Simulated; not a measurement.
Coulomb parameter of the 5f shell of the einsteinium ion Es2+ in the model configuration [Rn] 5f9 7p2, as a second difference U = [E(n + 0.25) + E(n - 0.25) - 2 E(n)] / (0.25)^2 with all orbitals relaxed. "Bare": the charge of the atom changes with n. "Screened": the 7p shell takes up the change at fixed total charge, which measures U(5f,5f) + U(7p,7p) - 2 U(5f,7p). Calculated with a radial shooting solver on a logarithmic mesh with Libxc functionals: scalar-relativistic Kohn-Sham, PBE, spin-unpolarised, spherical densities, point nucleus. Estimate both.

Answer. U(bare) = 15.235 eV, U(screened by 7p) = 6.546 eV, against the Slater integral F0(5f,5f) = 23.415 eV with frozen orbitals.

Cost: 5 timed runs behind this needed 0.19 s of wall time each, on one thread (processor not recorded).
